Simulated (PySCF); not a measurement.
Spectrum to structure. Theory: TDDFT CAM-B3LYP/def2-SVPD, vertical, gas phase, core orbitals frozen in the response in PySCF. Geometries: PBE0-D3(BJ)/def2-SVP, one conformer each.

```csv
state,E (eV),f
S1,4.28,0.056
S2,4.59,0.0012
S3,5.35,0.133
S4,5.72,0.0000
S5,6.51,0.018
S6,6.55,0.0000
S7,6.97,0.115
S8,7.54,0.0000
S9,7.62,0.131
S10,7.84,0.0012
S11,7.84,0.0000
S12,7.88,0.013
S13,8.06,0.0058
S14,8.13,0.0008
S15,8.13,0.0033
```

Triplets computed (Tamm–Dancoff): 2.89, 4.23, 4.81, 5.47 eV.

Question: Which structure fits?
A. `[CH3][Al]1([CH3])[O]C=CC=[O]->1`
B. `CC(OCC(F)(F)F)C`
C. `CC(C)OB1OCCO1`

Answer: A. Its S1, at 4.28 eV, is the lowest among the candidates; the nearest of the others has S1 at 7.18 eV. S1 is HOMO→LUMO (97%). Löwdin shares by element: HOMO carbon 52% or more, aluminium 13% (atoms not listed hold the other 35%); LUMO carbon 51% or more, oxygen 31% (atoms not listed hold the other 19%). At the same level the other candidates give, for their lowest levels:
- `CC(C)OCC(F)(F)F`: 7.70 eV (f 0.007); 8.56 eV (f 0.024); 8.61 eV (f 0.017); 8.83 eV (f 0.001); 8.94 eV (f 0.003); T1 7.54 eV; HOMO -9.48, LUMO 1.20 eV
- `CC(C)OB1OCCO1`: 7.18 eV (f 0.000); 7.78 eV (f 0.008); 8.07 eV (f 0.000); 8.46 eV (f 0.015); 8.54 eV (f 0.017); T1 7.01 eV; HOMO -9.39, LUMO 0.87 eV

Orbitals of the list HOMO-3 to LUMO+2 that lie within 0.01 eV of each other are written together with a slash and their weights summed (≥ marks a lower bound); for degenerate orbitals outside that list single weights are arbitrary.

Time and hardware: 3 timed runs behind this (TDDFT CAM-B3LYP/def2-SVPD; inputs of 17 to 20 atoms) took 91 s to 10 min of wall time each, on one thread of Arm Neoverse V1 (where recorded). Some hosts were shared, so the times are rough.
